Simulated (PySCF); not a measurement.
Isomers of C4H4F3P.

All values: PBE0/pcSseg-1 (PySCF) at GFN2-xTB geometries, gas phase, one conformer each.

(1) Rank by HOMO–LUMO gap, lowest first.
A. `CP1C=C1C(F)(F)F`
B. `[F:1][C:2]([F:3])=[C:4]([F:5])[P:6]1[CH2:7][CH2:8]1` with C2–C4–P6–C7 156°
C. `[CH3:1]/[CH:2]=[P:3]\[C:4]([F:5])=[C:6]([F:7])[F:8]` with C2–P3–C4–F5 -55°
D. `[CH2:1]=[CH:2]/[P:3]=[CH:4]\[C:5]([F:6])([F:7])[F:8]` with C1–C2–P3–C4 -79°
E. `[F:1][C:2]([F:3])([F:4])[CH2:5][CH2:6][C:7]#[P:8]` with C2–C5–C6–C7 180°

(2) Rank by the highest Hirshfeld charge on any atom, lowest value first.
A. `[F:1][C:2]([F:3])([F:4])[CH2:5][CH2:6][C:7]#[P:8]` with C2–C5–C6–C7 180°
B. `[CH2:1]=[CH:2]/[P:3]=[CH:4]\[C:5]([F:6])([F:7])[F:8]` with C1–C2–P3–C4 -79°
C. `[CH3:1]/[CH:2]=[P:3]\[C:4]([F:5])=[C:6]([F:7])[F:8]` with C2–P3–C4–F5 -55°

## Answers

(1) C (5.15 eV), D (5.27 eV), A (6.06 eV), E (6.51 eV), B (6.89 eV).

(2) C (+0.146 e), B (+0.252 e), A (+0.264 e).

All values together:

| SMILES | μ (D) | HOMO (eV) | LUMO (eV) | lowest IAO charge (e) | highest IAO charge (e) | lowest Hirshfeld charge (e) | highest Hirshfeld charge (e) |
| --- | --- | --- | --- | --- | --- | --- | --- |
| FC(F)=C(F)P1CC1 | 1.74 | -7.17 | -0.28 | -0.428 (C) | +0.510 (C) | -0.120 (C) | +0.142 (C) |
| C/C=P\C(F)=C(F)F | 2.11 | -7.13 | -1.98 | -0.424 (C) | +0.515 (C) | -0.118 (C) | +0.146 (C) |
| CP1C=C1C(F)(F)F | 2.62 | -7.31 | -1.25 | -0.630 (C) | +0.804 (C) | -0.178 (C) | +0.257 (C) |
| FC(F)(F)CCC#P | 0.93 | -7.84 | -1.33 | -0.300 (C) | +0.809 (C) | -0.097 (F) | +0.264 (C) |
| C=C/P=C\C(F)(F)F | 1.61 | -7.82 | -2.55 | -0.474 (C) | +0.799 (C) | -0.142 (C) | +0.252 (C) |

Conformers: `[F:1][C:2]([F:3])=[C:4]([F:5])[P:6]1[CH2:7][CH2:8]1` with C2–C4–P6–C7 156°; `[CH3:1]/[CH:2]=[P:3]\[C:4]([F:5])=[C:6]([F:7])[F:8]` with C2–P3–C4–F5 -55°; `[F:1][C:2]([F:3])([F:4])[CH2:5][CH2:6][C:7]#[P:8]` with C2–C5–C6–C7 180°; `[CH2:1]=[CH:2]/[P:3]=[CH:4]\[C:5]([F:6])([F:7])[F:8]` with C1–C2–P3–C4 -79°.

Time and hardware: 5 timed runs behind this (PBE0/pcSseg-1 NMR shielding; inputs of 12 atoms) took 18 to 88 s of wall time each (median 32 s), on one thread of Arm Neoverse N1 or Arm Neoverse V1 (where recorded). Some hosts were shared with other jobs, which can slow a run.
